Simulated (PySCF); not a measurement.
1-fluoro-1-methoxycyclopropane (C4H7FO), SMILES C1(F)(CC1)OC.

Geometry optimised at B3LYP-D3(BJ)/def2-SVP. Other conformers were not sampled.

Two levels are set side by side: TDDFT-PBE/def2-SVPD (PySCF) and TDDFT-B3LYP/def2-SVPD (PySCF). Vertical, same geometry. The lowest singlet is HOMO→LUMO 100 % with PBE and HOMO→LUMO 98 % with the other functional; states are paired by order. Differences are taken from unrounded values.

| quantity | TDDFT-PBE |
|---|---|
| lowest singlet excitation (eV) | 6.50 |
| lowest triplet excitation (TDA) (eV) | 6.41 |

### Question
These are the TDDFT-PBE values. What does TDDFT-B3LYP give? (The exact figures need the calculation; the answer reports its results.)

### Answer

```tsv
quantity	TDDFT-B3LYP	TDDFT-PBE minus TDDFT-B3LYP
lowest singlet excitation (eV)	7.19	-0.69
lowest triplet excitation (TDA) (eV)	7.09	-0.68
```

Functionals without exact exchange tend to place singlet excitations lower, as here. Differences between two approximate levels are no errors against the true value.

Rough cost on one machine, each run with all the roots and properties that it gave: TDDFT-B3LYP against TDDFT-PBE about 4 times.
